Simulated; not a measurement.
Reactions of BFGeH$_{4}$O, SMILES `FB[O][GeH3]`.

Calculated with an electronic-structure code (gas phase, PBE0-D4/def2-TZVP geometries, no zero-point term in ΔE). CCSD(T)/CBS is the MP2 limit (def2-TZVPP, def2-QZVPP) plus CCSD(T) − MP2 in def2-TZVPP, frozen cores. This one scheme is used for every species. DFT in def2-TZVPP. B3LYP here is the variant with VWN-RPA as its local correlation; programs differ in this. For Br, Ge, Se outer-core shells are correlated without core-valence functions, which leaves a few kJ/mol of doubt a bond. Scalar relativity is left out up to krypton. One conformer a species, not always the lowest.

```tsv
reaction	PBE-D4 (kJ/mol)	B2PLYP (kJ/mol)	r2SCAN-D4 (kJ/mol)	B3LYP-D4 (kJ/mol)	CCSD(T)/CBS(def2) (kJ/mol)
`FB[O][GeH3]` + `CCC(C)Br` → `C[CH]([GeH3])Br` + `CCOBF`	88	98	97	95	97
`FB[O][GeH3]` + H₂Se → `[GeH3][SeH]` + `OBF`	-40	-29	-33	-31	-32
`FB[O][GeH3]` + `[SiH3][SiH3]` → `FB[SiH2][SiH3]` + `[OH][GeH3]`	167	187	180	183	181
`FB[O][GeH3]` + H₂Se → `FB[SeH]` + `[OH][GeH3]`	76	89	84	90	84
```

Largest T1 diagnostic: 0.015, for `FB[SiH2][SiH3]`.

Wall-clock times of runs on species here: PBE0-D4/def2-TZVP vibrational analysis (10 runs), 4.5 s to 2.8 min each. They ran on 2 to 4 threads of various AMD EPYC, Arm Neoverse and Intel Xeon processors (where recorded), plus one NVIDIA H100 GPU for one of the runs. Some shared hosts and GPUs; development build.
